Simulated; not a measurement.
Q: Species: Md88+. Configuration: [Ne] 3s2 3p1. All-electron calculation, Dirac Kohn-Sham, PBE, spin-unpolarised, spherical densities, point nucleus; open shells are shared between the two j in proportion to 2j + 1. Program: a radial shooting solver on a logarithmic mesh with Libxc functionals. Some entries of the table are withheld. Estimate them.

orbital      occ.  eigenvalue (hartree)  <1/r> (bohr^-1)  r(max) (bohr)
1s1/2           2             -5718.073            148.2       0.006737
2s1/2           2             -1367.906              (1)        0.04148
2p1/2           2             -1337.696              (2)        0.02869
2p3/2           4             -1105.194              (3)        0.03872
3s1/2           2             -552.5199            14.97         0.1137
3p1/2    0.333333                   (4)              (5)            (6)
3p3/2    0.666667                   (7)              (8)            (9)

A: 
(1) 2s1/2 <1/r> (bohr^-1): 38.73
(2) 2p1/2 <1/r> (bohr^-1): 38.44
(3) 2p3/2 <1/r> (bohr^-1): 25.75
(4) 3p1/2 eigenvalue (hartree): -541.8884
(5) 3p1/2 <1/r> (bohr^-1): 14.82
(6) 3p1/2 r(max) (bohr): 0.1040
(7) 3p3/2 eigenvalue (hartree): -477.4755
(8) 3p3/2 <1/r> (bohr^-1): 11.28
(9) 3p3/2 r(max) (bohr): 0.1214

The run behind this needed 0.06 s (wall time) on one thread (processor not recorded).
